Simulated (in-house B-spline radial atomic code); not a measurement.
Configurations of Db VI (Db5+), with energies counted from [Rn] 5f14. Method: Dirac-Hartree-Fock, average of configuration, Fermi nucleus of rms radius 5.95995 fm. Calculated with a radial B-spline atomic code at the basis-set limit. Energies include first-order Breit, QED and recoil terms.

Occupations are held fixed; configurations that lie above the ionisation limit could autoionise.

| configuration | E - E(ref) (eV) | highest orbital | its <r> (bohr) |
| --- | --- | --- | --- |
| [Rn] (5f5/2)5 (5f7/2)8 7s1 | 32.719 | 7s1/2 | 2.406 |
| [Rn] (5f5/2)5 (5f7/2)8 (6g7/2)1 | 71.958 | 6g7/2 | 7.134 |
| [Xe] 4f14 5d10 5f14 6s2 (6p1/2)2 (6p3/2)3 (6g9/2)1 | 76.153 | 6g9/2 | 7.135 |
| [Xe] 4f14 (5d3/2)4 (5d5/2)5 5f14 6s2 6p6 8s1 | 217.78 | 8s1/2 | 4.261 |
| [Xe] 4f14 (5d3/2)4 (5d5/2)5 5f14 6s2 6p6 (8g7/2)1 | 239.31 | 8g7/2 | 13.99 |
| [Xe] (4f5/2)6 (4f7/2)7 5d10 5f14 6s2 6p6 (6g9/2)1 | 775.42 | 6g9/2 | 7.124 |
| [Xe] (4f5/2)5 (4f7/2)8 5d10 5f14 6s2 6p6 10s1 | 800.06 | 10s1/2 | 9.394 |

(1) Order these further configurations by energy, lowest first.
A. [Xe] (4f5/2)5 (4f7/2)8 5d10 5f14 6s2 6p6 (10g7/2)1
B. [Rn] (5f5/2)5 (5f7/2)8 (8d5/2)1
C. [Xe] (4f5/2)5 (4f7/2)8 5d10 5f14 6s2 6p6 (10p1/2)1
D. [Xe] 4f14 5d10 5f14 6s2 (6p1/2)1 (6p3/2)4 (6d5/2)1
E. [Xe] 4f14 5d10 5f14 6s2 (6p1/2)1 (6p3/2)4 (10g9/2)1

(2) How far above the reference does [Xe] (4f5/2)5 (4f7/2)8 5d10 5f14 6s2 6p6 (9d3/2)1 lie?

(3) How far above the reference does [Xe] 4f14 (5d3/2)3 (5d5/2)6 5f14 6s2 6p6 (10g7/2)1 lie?

Answers

(1) D (59.554 eV), B (67.227 eV), E (110.29 eV), C (801.14 eV), A (808.2 eV).

(2) 800.05 eV; its least bound orbital is 9d3/2 with <r> = 8.93 bohr.

(3) 261.83 eV; its least bound orbital is 10g7/2 with <r> = 22.89 bohr.

Timing: 15 timed runs behind this took 1.6 to 4.7 s of wall time each (median 1.9 s), on one thread (processor not recorded).
